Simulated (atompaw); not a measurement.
## Before and after: PAW (atompaw) potential for polonium (Po)

- Element: Po
- Generator: atompaw 4.2.0.5
- Type: PAW
- Functional: PBE
- Relativity: scalar-relativistic
- Frozen core: [Xe] 4f14
- Valence charge: 16
- Reference configuration: 5d10 6s2 6p3.5 (charge +0.5)
- Partial waves: 6s (bound): rc 2.30 bohr; 6s channel at -0.65 Ry: rc 1.95 bohr; 6p (bound): rc 2.30 bohr; 6p channel at -0.35 Ry: rc 2.30 bohr; 5d (bound): rc 2.30 bohr; 5d channel at -1.6 Ry: rc 2.30 bohr
- Local potential: troulliermartins scheme with l = 3 at -0.5 Ry, radius 1.65 bohr
- Core correction: smooth core density matched at 1.70 bohr
- Augmentation charge: besselshape compensation charge, radius 1.70 bohr; PAW radius 2.30 bohr; waves and projectors: custom polynom vanderbiltortho

All-electron outer shells of the reference configuration (PBE, scalar-relativistic, ld1.x):

| shell | level (eV) | outermost node (bohr) | outermost maximum (bohr) |
| --- | --- | --- | --- |
| 5s | -176.03 | 0.43 | 0.76 |
| 5p | -110.30 | 0.47 | 0.83 |
| 5d | -37.33 | 0.50 | 0.99 |
| 6s | -20.81 | 0.96 | 1.79 |
| 6p | -9.17 | 1.11 | 2.27 |

Change: reference 5d10 6s1 6p5.

Cutoffs: the cutoffs (Ry, on a coarse ladder) from which the occupation-weighted sum of valence levels, in a spherical-Bessel basis at the reference potential, stays within 10 and 1 mRy of its value at 400 Ry; they do not see the model core or the augmentation charge, which bear on the density cutoff.

Q: What does the change do?

A: The potential gets neither clearly harder nor softer (30 Ry and 50 Ry → 30 Ry and 45 Ry); both files keep a bound ghost (p, s).

| quantity | base | changed |
| --- | --- | --- |
| cutoff, loose | 30 Ry | 30 Ry |
| cutoff, tight | 50 Ry | 45 Ry |
| loose cutoff by channel (10 mRy a level) | s 12 Ry, p 6 Ry, d 18 Ry | s 6 Ry, p 6 Ry, d 18 Ry |
| bound ghosts | s, p | s, p |
| s: phases at 2.31 bohr within 0.05 rad from the reference energy up to (Ry; the scan ends near 5) | 3.8 | 3.8 |
| p: phases at 2.31 bohr within 0.05 rad from the reference energy up to (Ry; the scan ends near 5) | to the end of the scan | to the end of the scan |
| d: phases at 2.31 bohr within 0.05 rad from the reference energy up to (Ry; the scan ends near 5) | to the end of the scan | to the end of the scan |
| lowest overlap eigenvalue by channel | s 0.02, p 0.24, d 0.90 | s 0.01, p 0.25, d 0.91 |

 A true bound ghost makes a file unfit for plane-wave use even where its test errors are small: the radial tests pick states by their node count and pass the ghost by. The cutoffs see the waves, projectors and local potential, not the compensation charge or the core.

The phases are scanned on a grid, which can step over a narrow ghost, so a range of agreement may be shorter than given.

Of two timed runs behind this, the shorter needed 6.8 s of wall time and the longer 7.8 s, on one thread (processor not recorded).
